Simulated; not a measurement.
Relaxations of different proposals for one formula. H6O3Si2. Multiplicity 1 throughout.

A. O[SiH2]O[SiH2]O
B. O[Si](O)(O)[SiH3]
C. O[SiH](O)O[SiH3]
D. O[SiH2][SiH](O)O

Problem. Which start leads to the lowest structure found with PBE0/def2-TZVP, restricted?

Solution. C (final structure: same bonds; C1).

```csv
,first stationary point,final structure,point group,ΔE (kcal/mol)
A,minimum,same bonds,C2,2.6
B,minimum,same bonds,C1,23.8
C,minimum,same bonds,C1,0.0
D,minimum,same bonds,C1,34.5
```

ΔE is the electronic energy of the final structure above the lowest one found. Bonds are judged by distance (1.2 times the sum of covalent radii, 1.32 for bridging hydrogen, 1.5 where pieces are held stiffly; atoms across a flat four-ring of two O, N, S or halogen bridges, and doubly bridged s-block atoms, are not joined). These are local relaxations, not a global search. Each isomer stands in the conformation that its start led to.
